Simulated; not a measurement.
All-electron atom: the dubnium ion Db10+ in [Rn] 5f9.

All-electron calculation, scalar-relativistic Kohn-Sham, LDA (Slater exchange, Perdew-Wang correlation), spin-polarised, spherical densities, finite nucleus; open shells are filled with parallel spins first (spin-orbit coupling, left out, can overturn this in heavy ions); Fermi nuclear charge, rms radius 5.96 fm (estimated from 0.836 A^(1/3) + 0.57 fm). Program: a radial shooting solver on a logarithmic mesh with Libxc functionals.

Energy parts (eV):
total: -1072155.01
kinetic: 1349150.73
electron-nucleus: -2778700.19
Hartree: 373111.44
exchange-correlation: -15717.00

Orbitals (lengths in bohr, moments of r in powers of bohr; r(max) is where P^2 peaks):
orbital  occ.  eigenvalue (eV)    r(max)   <1/r>
1s up       1        -161691.3  0.006220   159.5
1s down     1        -161691.3  0.006220   159.5
2s up       1        -32057.57   0.03883   37.70
2s down     1        -32057.49   0.03883   37.70
2p up       3        -25178.26   0.03477   28.71
2p down     3        -25178.18   0.03477   28.71
3s up       1        -8561.253    0.1112   13.65
3s down     1        -8560.127    0.1112   13.65
3p up       3        -6705.687    0.1176   11.19
3p down     3        -6704.483    0.1176   11.19
3d up       5        -5416.497   0.09689   10.19
3d down     5        -5415.498   0.09689   10.19
4s up       1        -2477.508    0.2464   5.991
4s down     1        -2476.683    0.2464   5.990
4p up       3        -1874.620    0.2704   5.039
4p down     3        -1873.849    0.2704   5.039
4d up       5        -1383.612    0.2728   4.533
4d down     5        -1382.757    0.2728   4.533
4f up       7        -903.7044    0.2312   4.190
4f down     7        -902.5331    0.2312   4.191
5s up       1        -729.6549    0.4954   2.818
5s down     1        -726.4611    0.4949   2.824
5p up       3        -531.0182    0.5588   2.368
5p down     3        -527.2301    0.5581   2.372
5d up       5        -355.7268    0.6165   2.024
5d down     5        -351.6988    0.6157   2.026
5f up       7        -191.1766    0.6972   1.613
5f down     2        -187.3274    0.6969   1.608
6s up       1        -241.2885    0.9843   1.315
6s down     1        -238.4153    0.9868   1.306
6p up       3        -183.3507     1.154   1.084
6p down     3        -181.3253     1.159   1.074
6d up       0        -130.5395     1.389  0.8768
6d down     0        -129.3187     1.398  0.8680
7s up       0        -113.5878     1.895  0.6906
7s down     0        -112.9242     1.905  0.6874

The highest occupied level is 6p down at -181.33 eV. Spin moment in Bohr magnetons: 5.

Time and hardware: the calculation behind this needed 0.32 s of wall time on one thread (processor not recorded).
